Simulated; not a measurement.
Loss of HCl: C2H3Cl2Si → C2H2ClSi + HCl

Species: C2H3Cl2Si `[H]/[C]=C\[SiH](Cl)Cl`, doublet; C2H2ClSi `C#C[SiH]Cl`, doublet; HCl, singlet. 

Shapes, held fixed at every level: PBE0-D4/def2-TZVP. Flexible molecules stand in one conformer, not always the lowest. Programs: an electronic-structure code. Electronic energies: no zero-point or thermal term.

```
               level                    kind  ΔE (kJ/mol)
       HF/def2-TZVPP            Hartree–Fock       +189.8
   PBE-D4/def2-TZVPP                     GGA       +181.3
r2SCAN-D4/def2-TZVPP                meta-GGA       +195.0
 B3LYP-D4/def2-TZVPP           global hybrid       +178.9
  PBE0-D4/def2-TZVPP           global hybrid       +196.4
  wB97M-V/def2-TZVPP  range-separated hybrid       +189.9
   B2PLYP/def2-TZVPP           double hybrid       +166.9
```

B2PLYP/def2-TZVPP gives ΔE = +166.9 kJ/mol; the levels span +166.9 to +196.4. The median of the levels is +189.8. No measured value is set beside it here. Spin contamination: C2H3Cl2Si (⟨S²⟩ up to 0.92), C2H2ClSi (⟨S²⟩ up to 0.83). Open shells run unrestricted unless RO is named.

Timing: 23 timed runs behind this (inputs of 2 to 8 atoms) needed 0.2 s to 3.6 min of wall time each (median 11 s), on 2 threads of AMD EPYC 7R13 (where recorded), plus one NVIDIA H100 GPU for one of the runs. Some hosts and some GPUs were shared with other jobs. The program was a development build.
